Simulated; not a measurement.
Reactions of `F[SiH]([SiH3])[SiH2]Cl`.

Program: an electronic-structure code. Geometries: PBE0-D4/def2-TZVP. ΔE: electronic, gas phase. CCSD(T)/CBS adds triple-zeta CCSD(T) − MP2 to the extrapolated MP2 energy (def2 sets, frozen cores). This one scheme is used for every species. Functionals use def2-TZVPP. Elements past krypton have def2 core potentials. For Ge, Mg, Sn outer-core shells are correlated without core-valence functions, which leaves a few kJ/mol of doubt a bond. Scalar relativity is left out up to krypton. Each species was taken in one conformer, which may not be the lowest.

```csv
reaction,PBE0-D4 (eV),B2PLYP (eV),PBE-D4 (eV),r2SCAN-D4 (eV)
`F[SiH]([SiH3])[SiH2]Cl` + `[NH2][Mg][OH]` → `[NH2][Mg][O][SiH3]` + `F[SiH2][SiH2]Cl`,-1.07,-1.34,-0.97,-1.20
`F[SiH]([SiH3])[SiH2]Cl` + `C[O][AlH][SH]` → `C[O][AlH][S][SiH3]` + `F[SiH2][SiH2]Cl`,-0.54,-0.62,-0.47,-0.58
`F[SiH]([SiH3])[SiH2]Cl` + H₂S → `F[SiH]([SiH3])S` + `[SiH3]Cl`,-0.69,-0.80,-0.65,-0.75
`F[SiH]([SiH3])[SiH2]Cl` + `OBF` → `FBO[SiH3]` + `F[SiH2][SiH2]Cl`,-0.66,-0.94,-0.57,-0.79
`F[SiH]([SiH3])[SiH2]Cl` + `[OH][SnH]([F])[F]` → `[F][SnH]([F])[O][SiH3]` + `F[SiH2][SiH2]Cl`,-0.80,-1.07,-0.69,-0.91
`F[SiH]([SiH3])[SiH2]Cl` + `[OH][Mg][OH]` → `[OH][Mg][O][SiH3]` + `F[SiH2][SiH2]Cl`,-1.06,-1.33,-0.96,-1.19
`F[SiH]([SiH3])[SiH2]Cl` + `[NH2][GeH2][Cl]` → `Cl[SiH2][NH][GeH2][Cl]` + `F[SiH2][SiH3]`,-0.60,-0.78,-0.52,-0.68
`F[SiH]([SiH3])[SiH2]Cl` + `N[SiH2]N` → `N[SiH2]N[SiH2]Cl` + `F[SiH2][SiH3]`,-0.67,-0.84,-0.60,-0.75
`F[SiH]([SiH3])[SiH2]Cl` + `[OH][GeH]([F])[SH]` → `[OH][GeH]([F])[S][SiH3]` + `F[SiH2][SiH2]Cl`,-0.54,-0.63,-0.48,-0.59
`F[SiH]([SiH3])[SiH2]Cl` + `C=CN[SiH2]Cl` → `C=CN([SiH2]Cl)[SiH2]Cl` + `F[SiH2][SiH3]`,-0.47,-0.60,-0.40,-0.54
```

(1) Give the CCSD(T)/CBS values in the same order. (An estimate is asked.)

Largest T1 diagnostic: 0.015, for `[OH][SnH]([F])[F]`.

Answers

(1) The program gave: -1.29, -0.63, -0.76, -0.87, -1.04, -1.28, -0.77, -0.82, -0.65, -0.66 eV.

Wall times of runs on species here (3 to 14 atoms): PBE-D4/def2-TZVPP single point (24 runs), 0.2 to 4.4 s each on 2 to 4 threads, plus one NVIDIA H100 GPU for 2 of the runs; PBE0-D4/def2-TZVP vibrational analysis (18 runs), 2.9 s to 2.4 min each on 2 to 4 threads, plus one NVIDIA H100 GPU for one of the runs. They ran on various AMD EPYC, Arm Neoverse and Intel Xeon processors (where recorded). Some hosts and some GPUs were shared, so the times are rough. The program was a development build.
